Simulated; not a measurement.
Born–Oppenheimer molecular dynamics of CH$_{10}$BNOSi$_{2}$ (16 atoms, charge 0, multiplicity 1). It goes on from the last frame of an earlier run, with new velocities.

Theory: RKS PBE0-D4/STO-3G.

| Item | Value |
| --- | --- |
| ensemble | NVT, Nosé–Hoover chain |
| time step | 0.5 fs |
| steps asked | 100 |
| set temperature | 1000 K |
| thermostat | time constant 1 fs, chain length 1 |
| seed | 970770 |

Frames 2.5 fs apart, positions in Å, forces in eV/Å.

Velocities at 15.0 fs (Å/ps):

```
B -3.86 -0.09 6.44
Si 6.96 -1.70 -2.26
N 9.04 -1.14 -2.41
O -11.29 2.40 2.38
C -12.03 -7.20 12.20
Si 3.07 4.27 -2.80
H -40.97 -27.81 -12.22
H -30.65 14.04 -40.53
H 19.61 4.84 -41.47
H -28.34 -23.94 -43.32
H 38.89 48.05 10.68
H -43.09 -10.02 52.95
H -26.20 -11.90 -23.14
H -28.66 0.97 1.13
H 74.55 1.85 39.80
H 23.71 -3.28 -21.44
```

```xyz
16
Properties=species:S:1:pos:R:3:forces:R:3 time_fs=15.0 energy_less_start_eV=1.442 T=1170
B -1.793 -1.234 -0.263 -3.27 -0.88 2.67
Si 0.012 -0.770 -0.007 3.45 -0.71 -1.82
N 1.107 -2.220 -0.762 -4.10 0.77 1.98
O 0.270 -0.276 1.623 0.30 -1.03 1.01
C 0.529 0.830 -0.854 -4.57 1.08 3.18
Si 0.164 2.365 0.418 1.77 -2.26 -0.93
H -2.595 -0.420 0.347 1.23 -1.95 -1.96
H -2.100 -2.442 -0.415 0.03 2.30 -0.25
H 1.884 -2.235 -0.079 1.59 0.03 0.85
H 0.490 -2.998 -0.256 1.20 0.67 -1.25
H 0.383 -1.074 2.283 -0.36 0.70 -1.21
H 1.502 0.727 -1.194 2.64 0.42 -0.88
H -0.172 1.002 -1.679 0.48 0.08 -0.26
H 0.867 2.313 1.718 -0.41 0.00 -0.85
H -1.188 2.763 0.606 -0.77 -0.56 0.15
H 0.655 3.420 -0.351 0.78 1.35 -0.44
16
Properties=species:S:1:pos:R:3:forces:R:3 time_fs=17.5 energy_less_start_eV=1.065 T=906
B -1.810 -1.236 -0.242 -2.00 -0.86 1.31
Si 0.031 -0.775 -0.013 2.11 -1.71 -0.32
N 1.119 -2.221 -0.765 -3.48 1.59 1.30
O 0.244 -0.271 1.629 -0.21 1.18 -1.13
C 0.488 0.817 -0.820 -4.01 1.80 0.81
Si 0.174 2.373 0.410 4.04 -1.94 -2.59
H -2.657 -0.530 0.271 0.74 -0.55 -0.89
H -2.169 -2.353 -0.515 0.19 0.95 -0.19
H 1.972 -2.229 -0.147 0.19 -0.56 0.54
H 0.469 -3.029 -0.387 1.80 0.71 -0.37
H 0.468 -0.965 2.291 0.17 -1.57 0.47
H 1.496 0.714 -1.103 1.80 0.60 -0.84
H -0.204 0.973 -1.721 1.61 -0.09 1.21
H 0.796 2.315 1.702 0.52 -0.09 -0.08
H -1.070 2.764 0.706 -3.54 0.41 0.31
H 0.726 3.439 -0.407 0.06 0.13 0.47
16
Properties=species:S:1:pos:R:3:forces:R:3 time_fs=20.0 energy_less_start_eV=0.867 T=973
B -1.833 -1.243 -0.219 1.51 -0.88 -0.24
Si 0.051 -0.783 -0.019 0.73 -2.56 0.63
N 1.117 -2.215 -0.762 0.41 3.96 1.25
O 0.222 -0.263 1.631 0.22 0.04 -0.01
C 0.438 0.814 -0.788 2.38 1.69 0.16
Si 0.189 2.376 0.398 0.39 -0.26 -2.19
H -2.676 -0.640 0.167 -1.55 1.86 0.89
H -2.215 -2.237 -0.609 -0.08 -1.31 -0.70
H 2.047 -2.253 -0.175 -1.83 -0.47 -0.70
H 0.539 -3.027 -0.509 -0.05 -1.50 0.75
H 0.541 -0.949 2.308 -0.14 -0.48 -0.64
H 1.574 0.737 -1.073 -2.54 0.71 0.35
H -0.151 0.948 -1.699 0.26 0.27 -0.17
H 0.768 2.311 1.686 1.02 -0.18 0.44
H -1.141 2.777 0.796 -0.30 -0.34 -0.71
H 0.787 3.463 -0.426 -0.44 -0.55 0.90
16
Properties=species:S:1:pos:R:3:forces:R:3 time_fs=22.5 energy_less_start_eV=0.899 T=1083
B -1.851 -1.255 -0.194 0.66 -0.60 -1.05
Si 0.074 -0.796 -0.025 -0.70 -2.73 1.48
N 1.113 -2.191 -0.752 -0.56 2.27 0.75
O 0.200 -0.255 1.632 1.04 -1.35 1.01
C 0.394 0.820 -0.751 3.96 1.70 0.51
Si 0.207 2.377 0.381 -2.48 0.21 0.14
H -2.776 -0.661 0.097 -0.45 1.37 0.94
H -2.267 -2.176 -0.753 0.42 -0.99 -0.32
H 2.032 -2.307 -0.241 -0.37 0.13 -0.04
H 0.626 -3.100 -0.606 -0.27 -0.26 0.30
H 0.611 -0.963 2.291 -0.71 0.70 -1.47
H 1.525 0.805 -1.022 -2.06 0.25 0.48
H -0.075 0.936 -1.687 -1.08 0.52 -1.53
H 0.798 2.296 1.690 0.71 -0.18 -0.18
H -1.249 2.774 0.852 2.28 -0.77 -1.47
H 0.830 3.459 -0.394 -0.38 -0.28 0.47
16
Properties=species:S:1:pos:R:3:forces:R:3 time_fs=25.0 energy_less_start_eV=1.077 T=866
B -1.866 -1.270 -0.177 -1.94 -0.19 -2.15
Si 0.094 -0.815 -0.026 -1.95 -1.79 2.10
N 1.107 -2.161 -0.741 -2.25 -1.01 -0.08
O 0.182 -0.251 1.637 0.53 -0.67 -0.43
C 0.369 0.834 -0.717 -0.64 1.55 -1.86
Si 0.218 2.380 0.366 -2.79 -0.48 2.03
H -2.885 -0.610 0.083 2.00 -0.44 0.44
H -2.289 -2.170 -0.896 1.00 0.49 1.02
H 2.005 -2.350 -0.300 1.63 0.57 0.82
H 0.691 -3.173 -0.677 -0.11 2.31 -0.05
H 0.643 -0.949 2.205 0.08 -0.41 0.10
H 1.388 0.881 -0.956 2.51 -0.08 -0.43
H -0.055 0.952 -1.738 -0.42 0.20 0.91
H 0.863 2.273 1.682 0.17 -0.11 -0.84
H -1.232 2.731 0.826 2.14 -0.45 -1.25
H 0.849 3.443 -0.341 0.03 0.50 -0.31
16
Properties=species:S:1:pos:R:3:forces:R:3 time_fs=27.5 energy_less_start_eV=1.339 T=1084
B -1.894 -1.289 -0.170 -1.15 0.33 -2.75
Si 0.114 -0.841 -0.023 -3.53 0.20 2.17
N 1.091 -2.128 -0.727 1.89 -1.30 0.59
O 0.163 -0.250 1.641 0.27 -0.57 -1.18
C 0.338 0.860 -0.684 -0.37 0.53 -3.72
Si 0.227 2.381 0.352 0.80 -1.13 1.75
H -2.895 -0.569 0.100 2.14 -1.12 0.31
H -2.253 -2.137 -1.008 0.63 0.73 1.56
H 2.056 -2.360 -0.330 -0.67 1.45 -0.27
H 0.757 -3.126 -0.765 -1.23 0.91 0.00
H 0.686 -0.956 2.102 0.74 -0.99 1.26
H 1.362 0.971 -0.897 2.43 -0.49 -0.59
H -0.063 0.986 -1.752 -0.05 -0.01 1.97
H 0.958 2.236 1.619 -0.22 -0.04 -0.69
H -1.077 2.650 0.711 -1.82 0.75 0.30
H 0.873 3.454 -0.295 0.12 0.75 -0.72
16
Properties=species:S:1:pos:R:3:forces:R:3 time_fs=30.0 energy_less_start_eV=1.523 T=999
B -1.925 -1.304 -0.177 2.33 0.50 -2.07
Si 0.125 -0.865 -0.017 -4.81 2.03 1.75
N 1.084 -2.102 -0.712 3.27 0.33 0.73
O 0.148 -0.252 1.641 2.07 -2.85 0.20
C 0.310 0.885 -0.671 4.58 -0.67 -2.52
Si 0.236 2.380 0.342 2.90 -0.06 0.62
H -2.796 -0.586 0.135 0.09 -0.11 0.67
H -2.188 -2.073 -1.032 -0.33 -0.37 0.50
H 2.075 -2.295 -0.367 -1.03 1.04 -0.42
H 0.751 -3.041 -0.849 -1.55 -1.24 -0.21
H 0.753 -1.001 2.065 -0.80 1.12 0.31
H 1.450 1.024 -0.873 -1.76 -1.08 -0.12
H -0.078 1.019 -1.672 -0.65 0.15 -0.37
H 1.034 2.199 1.526 -0.19 -0.03 0.19
H -1.036 2.616 0.622 -3.75 1.29 1.12
H 0.898 3.501 -0.288 -0.38 -0.05 -0.39
16
Properties=species:S:1:pos:R:3:forces:R:3 time_fs=32.5 energy_less_start_eV=1.974 T=845
B -1.948 -1.321 -0.198 5.89 0.65 -0.58
Si 0.127 -0.890 -0.004 -5.96 3.96 1.29
N 1.087 -2.069 -0.690 -1.04 -1.47 -0.82
O 0.136 -0.266 1.642 2.47 -3.15 0.50
C 0.298 0.913 -0.668 5.69 -2.44 -0.56
Si 0.252 2.379 0.331 -1.91 2.47 0.87
H -2.666 -0.612 0.226 -2.20 1.41 1.39
H -2.129 -2.020 -1.032 -1.36 -1.95 -1.55
H 2.048 -2.150 -0.436 1.95 -0.47 0.18
H 0.654 -2.988 -0.961 0.64 0.89 0.39
H 0.793 -0.996 2.048 -1.08 1.40 0.30
H 1.467 1.022 -0.856 -2.49 -0.95 -0.47
H -0.140 1.069 -1.594 -1.15 0.24 -2.52
H 1.118 2.153 1.423 0.05 0.03 1.12
H -1.194 2.651 0.577 1.27 0.29 0.43
H 0.906 3.557 -0.307 -0.77 -0.88 0.02
16
Properties=species:S:1:pos:R:3:forces:R:3 time_fs=35.0 energy_less_start_eV=1.922 T=1148
B -1.941 -1.333 -0.223 3.28 1.42 -0.08
Si 0.116 -0.906 0.012 -6.07 4.98 1.04
N 1.089 -2.044 -0.672 0.70 -1.61 -0.46
O 0.134 -0.290 1.644 0.26 -0.81 -0.68
C 0.313 0.929 -0.671 -0.91 -2.83 -3.27
Si 0.265 2.384 0.323 -3.25 2.77 1.91
H -2.648 -0.576 0.382 -0.07 -1.05 -0.54
H -2.147 -2.068 -1.105 -1.07 -0.23 0.17
H 2.110 -2.032 -0.502 -0.29 -0.91 -0.61
H 0.594 -2.896 -1.048 1.60 0.69 0.47
H 0.779 -0.920 2.057 1.00 -0.81 1.50
H 1.355 0.964 -0.871 1.59 -0.40 -1.48
H -0.253 1.125 -1.636 1.04 -0.62 1.11
H 1.197 2.111 1.384 -0.44 0.34 0.71
H -1.287 2.706 0.563 3.11 -0.30 0.25
H 0.870 3.562 -0.326 -0.47 -0.64 -0.05
16
Properties=species:S:1:pos:R:3:forces:R:3 time_fs=37.5 energy_less_start_eV=1.820 T=1092
B -1.915 -1.338 -0.249 0.77 0.74 0.08
Si 0.093 -0.912 0.030 -4.71 4.86 0.46
N 1.094 -2.023 -0.655 3.44 0.36 0.78
O 0.133 -0.319 1.644 0.38 -0.75 0.29
C 0.325 0.932 -0.688 -3.35 -2.60 -3.03
Si 0.272 2.394 0.319 -1.75 1.13 2.50
H -2.642 -0.590 0.518 1.05 -2.11 -2.05
H -2.227 -2.135 -1.175 -0.18 1.48 1.87
H 2.163 -1.960 -0.601 -2.20 -0.84 -0.65
H 0.613 -2.771 -1.120 0.52 -1.47 -0.82
H 0.807 -0.871 2.143 0.42 -0.41 0.52
H 1.320 0.878 -0.972 2.66 -0.05 -1.60
H -0.321 1.152 -1.635 1.58 -0.94 1.73
H 1.254 2.087 1.385 -1.09 0.71 -0.01
H -1.215 2.747 0.564 2.26 -0.44 0.40
H 0.807 3.534 -0.351 0.21 0.33 -0.47
16
Properties=species:S:1:pos:R:3:forces:R:3 time_fs=40.0 energy_less_start_eV=0.951 T=797
B -1.889 -1.339 -0.271 0.20 -0.12 0.32
Si 0.064 -0.908 0.046 -2.70 3.95 -0.58
N 1.109 -2.005 -0.638 -0.02 -1.05 0.06
O 0.134 -0.347 1.646 1.63 -1.28 2.38
C 0.324 0.922 -0.716 2.44 -3.00 -1.27
Si 0.275 2.404 0.319 1.89 -0.53 1.21
H -2.588 -0.703 0.535 0.49 -1.18 -1.57
H -2.305 -2.122 -1.145 0.32 1.37 1.45
H 2.116 -1.938 -0.718 0.63 -0.05 -0.24
H 0.663 -2.722 -1.214 0.50 -0.41 -0.22
H 0.849 -0.850 2.238 -1.30 0.63 -1.44
H 1.401 0.805 -1.128 -2.00 0.58 0.47
H -0.309 1.130 -1.558 -0.44 -0.38 -0.99
H 1.249 2.102 1.387 -0.96 0.74 -0.05
H -1.049 2.763 0.588 -1.18 0.13 0.97
H 0.762 3.524 -0.395 0.48 0.60 -0.50
16
Properties=species:S:1:pos:R:3:forces:R:3 time_fs=42.5 energy_less_start_eV=0.644 T=1230
B -1.865 -1.341 -0.288 2.21 -0.48 0.10
Si 0.034 -0.897 0.058 -0.79 3.10 -1.24
N 1.121 -1.995 -0.624 -0.91 -2.46 -1.05
O 0.140 -0.373 1.655 -0.40 0.17 0.92
C 0.334 0.899 -0.744 2.28 -2.18 0.05
Si 0.281 2.412 0.322 2.78 -0.52 -1.23
H -2.525 -0.858 0.468 -1.60 1.03 1.22
H -2.355 -2.039 -1.045 -0.21 -0.54 -0.93
H 2.108 -1.923 -0.827 1.06 0.71 0.18
H 0.733 -2.707 -1.300 0.24 0.77 0.97
H 0.822 -0.806 2.244 0.45 -0.67 -0.23
H 1.368 0.777 -1.235 -1.63 0.57 0.88
H -0.322 1.088 -1.549 -1.20 -0.07 -1.54
H 1.192 2.157 1.391 0.03 0.41 0.64
H -0.979 2.783 0.665 -2.49 0.37 1.10
H 0.751 3.546 -0.458 0.16 -0.21 0.16
```

Of the whole run (50 fs, mean temperature of the second half 1001 K): The conserved energy stayed within 1.2 meV per atom of its start (net change 0.7 meV per atom), so the integration is sound. A run of 0.05 ps of so small a system gives no equilibrium averages. Limits of this set-up: minimal basis.

Time of the run: 4.6 min on 1 thread of Arm Neoverse V2, with other jobs on the host, peak memory 0.23 GiB.
